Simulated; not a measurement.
`CC[N](C)[Ti]([Cl])([Cl])[Cl]` and `CC[N](C)[Ti]([Cl])([Cl])[N](C)CC` differ in one atom or group.

PBE0-D4/def2-TZVP geometries, multiplicity 1. Each molecule was computed in one conformer, which needn't be the lowest.

Scalar relativity is left out up to krypton.

```csv
property,`CC[N](C)[Ti]([Cl])([Cl])[Cl]`
HOMO–LUMO gap (B3LYP/def2-TZVPP) / eV,4.31
HOMO energy (B3LYP/def2-TZVPP) / eV,-7.37
LUMO energy (ωB97M-V/def2-TZVPP) / eV,-0.65
HOMO energy (PBE0/def2-TZVPP) / eV,-7.59
size of the dipole moment (B3LYP/def2-TZVPP) / D,4.26
HOMO–LUMO gap (PBE/def2-TZVPP) / eV,2.55
```

(1) Give the same properties after the change, and the shifts. (An estimate is asked.)

Answers

(1) The program gave:
| property | `CC[N](C)[Ti]([Cl])([Cl])[N](C)CC` | shift |
| --- | --- | --- |
| HOMO–LUMO gap (B3LYP/def2-TZVPP) / eV | 4.58 | 0.27 |
| HOMO energy (B3LYP/def2-TZVPP) / eV | -6.71 | 0.66 |
| LUMO energy (ωB97M-V/def2-TZVPP) / eV | 0.22 | 0.87 |
| HOMO energy (PBE0/def2-TZVPP) / eV | -6.92 | 0.67 |
| size of the dipole moment (B3LYP/def2-TZVPP) / D | 4.45 | 0.19 |
| HOMO–LUMO gap (PBE/def2-TZVPP) / eV | 2.85 | 0.30 |

With PBE0 the HOMO rises by 0.67 eV and the LUMO rises by 0.94 eV, so the gap widens by about 0.27 eV. PBE moves the HOMO by 0.64 eV and ωB97M-V by 0.64 eV. Dipoles are sizes alone; their direction can turn.

B3LYP here is the variant with VWN-RPA as its local correlation; programs differ in this.

Positive LUMOs are unbound, so they and the gaps depend on the basis.

Wall-clock times of runs on species here (16 to 27 atoms): PBE0-D4/def2-TZVPP single point (2 runs), 2.5 to 3.7 s each on one NVIDIA H100 GPU, with 4 to 11 threads; PBE0-D4/def2-TZVP vibrational analysis, 2.9 min on one NVIDIA H100 GPU, with 4 threads. The processor was AMD EPYC 7R13. The hosts and some GPUs were shared, and the program was a development build.
